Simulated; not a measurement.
The numbers below are computed, except where a source is named.
Task: Level of theory: scalar-relativistic Kohn-Sham, PBE, spin-polarised, spherical densities, finite nucleus; open shells are filled with parallel spins first (spin-orbit coupling, left out, can overturn this in heavy ions); Fermi nuclear charge, rms radius of each element as measured or else 0.836 A^(1/3) + 0.57 fm (a radial shooting solver on a logarithmic mesh with Libxc functionals). Each species is in its NIST ground configuration. Rank Os, Pb, Hg, Rn, Hf, Po, Ir, At, Tl, Pt, Re, Bi, W, Au, Ta by mean radius of the outermost orbital (bohr), largest first.

Result: Tl 3.81, Hf 3.53, Ta 3.42, W 3.33, Pb 3.33, Re 3.26, Os 3.10, Bi 3.02, Ir 2.98, Pt 2.90, Au 2.86, Po 2.86, Hg 2.70, At 2.65, Rn 2.48.

Run times: 30 timed runs behind this took 0.44 to 0.71 s of wall time each (median 0.56 s), on one thread (processor not recorded).
